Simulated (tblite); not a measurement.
The geometries are computed with GFN2-xTB (gas phase). One conformer each, none proved a minimum here. Atom numbers follow the mapped SMILES.

**Question.** Order the C–N distances, shortest first.
A. C6–N7 in `[CH3:1][c:2]1[cH:3][cH:4][cH:5][c:6]2[n:7][n:8][n:9]([CH3:10])[c:11]12`
B. N1–C2 in `[N:1]#[C:2][C@@H:3]1[CH2:4][CH2:5][Si@H:6]([PH2:7])[CH2:8]1` with C5–Si6–P7–H 177° and 84°, C2–C3–C4–C5 -175°, C3–C4–C5–Si6 38°, C4–C5–Si6–P7 100°, C5–Si6–C8–C3 -14°
C. N3–C4 in `[CH3:1][CH2:2][NH:3][CH2:4][SiH2:5][C:6]#[N:7]` with C1–C2–N3–C4 -63°, C2–N3–C4–Si5 -66°, N3–C4–Si5–C6 82°

**Answer.** B (1.144 Å), A (1.362 Å), C (1.454 Å).

- 1.144 Å: drawn triple, nitrile nitrogen to nitrile carbon
- 1.362 Å: aromatic, ring-fusion aromatic carbon to pyridine-type nitrogen, in a 5-membered ring
- 1.454 Å: drawn single, secondary amine nitrogen to sp3 carbon bound to nitrogen

**Question.** Order the C–Si distances, shortest first.
A. C6–Si7 in `[N:1]#[C:2][CH2:3][C@@H:4]1[CH2:5][C@H:6]1[SiH2:7][PH2:8]` with C2–C3–C4–C5 34°, C5–C6–Si7–P8 -166°, C6–Si7–P8–H 169° and 76°
B. C2–Si4 in `[CH3:1][C:2]([CH3:3])([SiH3:4])[S:5][CH:6]([F:7])[F:8]` with C1–C2–S5–C6 -44°, C2–S5–C6–F7 -49°
C. C5–Si6 in `[N:1]#[C:2][C@@H:3]1[CH2:4][CH2:5][Si@H:6]([PH2:7])[CH2:8]1` with C5–Si6–P7–H 177° and 84°, C2–C3–C4–C5 -175°, C3–C4–C5–Si6 38°, C4–C5–Si6–P7 100°, C5–Si6–C8–C3 -14°

**Answer.** A (1.885 Å), C (1.912 Å), B (1.927 Å).

- 1.885 Å: drawn single, sp3 carbon bound to silicon to SiH2 silicon
- 1.912 Å: drawn single, sp3 carbon bound to silicon to SiH silicon, in a 5-membered ring
- 1.927 Å: drawn single, sp3 carbon bound to sulfur to SiH3 silicon

**Question.** Order these C–C–C angles, narrowest first.
A. C3–C4–C5 in `[CH3:1][c:2]1[cH:3][cH:4][cH:5][c:6]2[n:7][n:8][n:9]([CH3:10])[c:11]12`
B. C2–C3–C4 in `[N:1]#[C:2][CH2:3][C@@H:4]1[CH2:5][C@H:6]1[SiH2:7][PH2:8]` with C2–C3–C4–C5 34°, C5–C6–Si7–P8 -166°, C6–Si7–P8–H 169° and 76°
C. C2–C3–C8 in `[N:1]#[C:2][C@@H:3]1[CH2:4][CH2:5][Si@H:6]([PH2:7])[CH2:8]1` with C5–Si6–P7–H 177° and 84°, C2–C3–C4–C5 -175°, C3–C4–C5–Si6 38°, C4–C5–Si6–P7 100°, C5–Si6–C8–C3 -14°

**Answer.** C (110.8°), B (112.4°), A (121.7°).

Timing: 5 timed runs behind this (GFN2-xTB geometry optimisation; inputs of 17 to 20 atoms) took 0.19 to 5.3 s of wall time each (median 0.94 s), on one thread of various Arm Neoverse and Intel Xeon processors. The hosts were shared with other jobs, which can slow a run.
